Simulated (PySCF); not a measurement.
Isomers of C2H8GeS2. Method used: PySCF, PBE0-D3(BJ)/def2-SVP geometry optimisation, gas phase. One conformer each; no zero-point energy, no entropy. No frequencies were run at this level. Point groups hold within 0.08 Å.

Question: Order them by energy at this level, lowest first, and give relative energies in kJ/mol.
A. Ge(SMe)2H2, `C[S][GeH2][S]C`
B. `[CH3][Ge]([CH3])([SH])[SH]` (Ge(SH)2Me2)

Answer: B (0.0), A (105.3).

```csv
SMILES,E (Eh),E rel (kJ/mol),dipole (D),point group,"A, B, C (MHz)"
[CH3][Ge]([CH3])([SH])[SH],-2953.29495,0.0,1.32,C2,"2249, 1617, 1408"
[H][Ge]([H])([S]C)[S]C,-2953.25485,105.3,2.44,C1,"3125, 1275, 1044"
```

How do the relative energies change in single points at B3LYP/pcSseg-1 (pcSseg-2 on Ge) (no added dispersion term) on the same geometries?

| SMILES | PBE0-D3(BJ)/def2-SVP (kJ/mol) | B3LYP/pcSseg-1 (pcSseg-2 on Ge) (kJ/mol) | shift |
| --- | --- | --- | --- |
| [CH3][Ge]([CH3])([SH])[SH] | 0.0 | 0.0 | 0.0 |
| [H][Ge]([H])([S]C)[S]C | 105.3 | 107.8 | +2.5 |

Each column counts from its own lowest isomer. The order is unchanged; the largest shift is 2.5 kJ/mol.

Wall-clock times with 13 atoms in the input: B3LYP/pcSseg-1 Ge:pcSseg-2 NMR shielding (2 runs), 19 to 52 s each; PBE0-D3(BJ)/def2-SVP geometry optimisation (2 runs), 1.9 to 2.6 min each. They ran on one thread of Intel Xeon 6975P-C or Intel Xeon at 2.5 GHz. Each time covers all that its run computed. The hosts were shared with other jobs, which can slow a run.
